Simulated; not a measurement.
Results of a calculation; reference values are marked as such.
Species: Pu I. Configuration: [Hg] 5f7 6p5 7s2 (not the ground configuration). Code: a radial shooting solver on a logarithmic mesh with Libxc functionals. Model: scalar-relativistic Kohn-Sham, LDA (Slater exchange, VWN5 correlation), spin-polarised, spherical densities, finite nucleus; open shells are filled with parallel spins first (spin-orbit coupling, left out, can overturn this in heavy ions); Fermi nuclear charge, rms radius 5.8948 fm.

Normalised radial functions P(r) = r R(r), r in bohr:

r	6s up	7s up	5f up
0.000869	0.0651	0.0206	0.0000
0.00102	0.0719	0.0228	0.0000
0.001197	0.0791	0.0251	0.0000
0.001404	0.0867	0.0275	0.0000
0.001648	0.0946	0.0300	0.0000
0.001934	0.1026	0.0325	0.0000
0.002288	0.1108	0.0351	0.0000
0.002685	0.1182	0.0374	0.0000
0.00315	0.1248	0.0395	0.0000
0.003697	0.1301	0.0412	0.0000
0.004339	0.1334	0.0422	0.0000
0.005091	0.1339	0.0424	0.0000
0.006023	0.1305	0.0413	0.0000
0.007068	0.1225	0.0388	0.0000
0.008294	0.1088	0.0345	0.0001
0.009733	0.0884	0.0280	0.0001
0.01142	0.0607	0.0192	0.0002
0.0134	0.0255	0.0081	0.0004
0.01586	-0.0187	-0.0060	0.0007
0.01861	-0.0657	-0.0208	0.0012
0.02184	-0.1137	-0.0360	0.0021
0.02562	-0.1572	-0.0498	0.0036
0.03007	-0.1888	-0.0598	0.0060
0.03557	-0.1998	-0.0633	0.0103
0.04174	-0.1807	-0.0572	0.0170
0.04899	-0.1274	-0.0403	0.0274
0.05749	-0.0408	-0.0128	0.0432
0.06746	0.0686	0.0219	0.0664
0.07917	0.1793	0.0569	0.0991
0.09365	0.2628	0.0833	0.1454
0.1099	0.2765	0.0874	0.2012
0.129	0.2034	0.0640	0.2662
0.1513	0.0470	0.0142	0.3342
0.1776	-0.1530	-0.0492	0.3946
0.2084	-0.3253	-0.1034	0.4322
0.2465	-0.3887	-0.1224	0.4286
0.2893	-0.2848	-0.0880	0.3689
0.3395	-0.0346	-0.0074	0.2468
0.3984	0.2744	0.0905	0.0664
0.4676	0.5104	0.1623	-0.1557
0.5531	0.5499	0.1674	-0.4027
0.6491	0.3419	0.0918	-0.6159
0.7617	-0.0490	-0.0396	-0.7765
0.8939	-0.4912	-0.1768	-0.8664
1.049	-0.8418	-0.2640	-0.8827
1.231	-1.0085	-0.2632	-0.8362
1.456	-0.9717	-0.1600	-0.7399
1.709	-0.7920	0.0110	-0.6239
2.005	-0.5563	0.2096	-0.5023
2.353	-0.3377	0.3900	-0.3878
2.762	-0.1763	0.5169	-0.2882
3.241	-0.0783	0.5728	-0.2067
3.834	-0.0275	0.5556	-0.1405
4.499	-0.0083	0.4819	-0.0935
5.279	-0.0020	0.3754	-0.0595
6.195	-0.0004	0.2613	-0.0357
7.27	0.0000	0.1609	-0.0200
8.532	0.0000	0.0866	-0.0103
10.09	0.0000	0.0384	-0.0046
11.84	0.0000	0.0149	-0.0019
13.9	0.0000	0.0048	-0.0007

6s up: eigenvalue -50.010 eV, 5 radial nodes at r = 0.0148, 0.0612, 0.157, 0.346, 0.748 bohr, <r> = 1.42 bohr, 90 % of the charge inside 2.02 bohr. 7s up: eigenvalue -4.334 eV, 6 radial nodes at r = 0.0148, 0.0611, 0.157, 0.344, 0.728, 1.69 bohr, <r> = 3.98 bohr, 90 % of the charge inside 5.86 bohr. 5f up: eigenvalue -2.671 eV, 1 radial node at r = 0.419 bohr, <r> = 1.45 bohr, 90 % of the charge inside 2.42 bohr.

Cost: the run behind this took 0.34 s of wall time on one thread (processor not recorded).
